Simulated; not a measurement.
Results at the PBE0-D4/def2-TZVP geometry: HOMO energy (ωB97M-V/def2-TZVPP) -10.68 eV; HOMO energy (PBE0/def2-TZVPP) -8.44 eV; HOMO–LUMO gap (PBE0/def2-TZVPP) 7.21 eV.

Each molecule was computed in one conformer, which needn't be the lowest.

Question: Which molecule gave them?
A. `BC[SiH2]CC`
B. `B[As](C)[SiH3]`
C. `CO[CH2][AlH][CH3]`
D. `Cl[SiH2][SiH2][GeH3]`

Answer: A. The others give `B[As](C)[SiH3]`: -9.09, -7.08, 6.56; `CO[CH2][AlH][CH3]`: -8.82, -6.53, 5.55; `Cl[SiH2][SiH2][GeH3]`: -9.97, -7.99, 7.30.

Wall-clock time of a run on species here: PBE0-D4/def2-TZVP vibrational analysis, 3.9 min. It ran on 4 threads (processor not recorded). Development build of the program.
